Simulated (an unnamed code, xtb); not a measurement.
One start relaxed at several levels (xtb for GFN2-xTB, else the unnamed code in def2-TZVP; the unnamed code runs restricted): C2H8F2Si2 (intended: SMILES C[Si@@H](F)[Si@@H](C)F), positions of C5 and F6 exchanged.

```xyz
14

C      0.1219     1.6964    -1.7928
Si    -0.1077     1.1106    -0.0358
F     -1.6587     1.5077     0.4927
Si     0.1599    -1.1039     0.0450
C     -0.9798    -1.8433    -0.9536
F     -0.0750    -1.6905     1.8009
H     -0.6293     1.2075    -2.4465
H     -0.0103     2.7970    -1.8354
H      1.1420     1.4324    -2.1396
H      0.8883     1.7554     0.8323
H      1.5134    -1.4498    -0.4126
H      0.6740    -1.2013     2.4568
H     -1.0963    -1.4270     2.1450
H      0.0578    -2.7909     1.8437
```
Charge 0, spin multiplicity 1.

Bonds are judged by distance (1.2 times the sum of covalent radii, 1.32 for bridging hydrogen, 1.5 where pieces are held stiffly; atoms across a flat four-ring of two O, N, S or halogen bridges, and doubly bridged s-block atoms, are not joined).

| level | first stationary point | lowering from it (kcal/mol) | final structure | point group | C–Si bonds (Å) | F–Si bonds (Å) | Si–Si bonds (Å) | lowest mode (cm⁻¹) | rough cost (core-s, shared machine) |
|---|---|---|---|---|---|---|---|---|---|
| GFN2-xTB | minimum of the loosely bound pieces | 0.0 | complex of C2H6F2Si2 + H2 (closest contact H···H 3.1 Å), C/[Si](F)=C\[SiH2]F.[H][H] | C1 | 1.762 to 1.877 | 1.623 to 1.624 | - | 33 | - |
| PBE | minimum of the loosely bound pieces | 0.0 | complex of C2H5FSi2 + FH + H2 (closest contact C···H 1.9 Å) | C1 | 1.658 to 1.867 | 1.621 | - | 21 | 900 |
| PBE0 | very flat minimum (lowest mode 4i cm⁻¹; its symmetry is not resolved) | 0.0 | complex of C2H5FSi2 + FH + H2 (closest contact C···H 1.8 Å) | C1 | 1.749 to 1.850 | 1.595 | 2.361 | 4i | 1000 |

Distances between the pieces and their soft modes are only loosely converged.
GFN2-xTB: Another start of this set ends 53.2 kcal/mol lower at this level (the intended structure, SMILES C[Si@@H](F)[Si@@H](C)F; C2).
PBE: Another start of this set ends 134.2 kcal/mol lower at this level (the intended structure, SMILES C[Si@@H](F)[Si@@H](C)F; C2).
PBE0: Another start of this set ends 196.6 kcal/mol lower at this level (the intended structure, SMILES C[Si@@H](F)[Si@@H](C)F; C2).
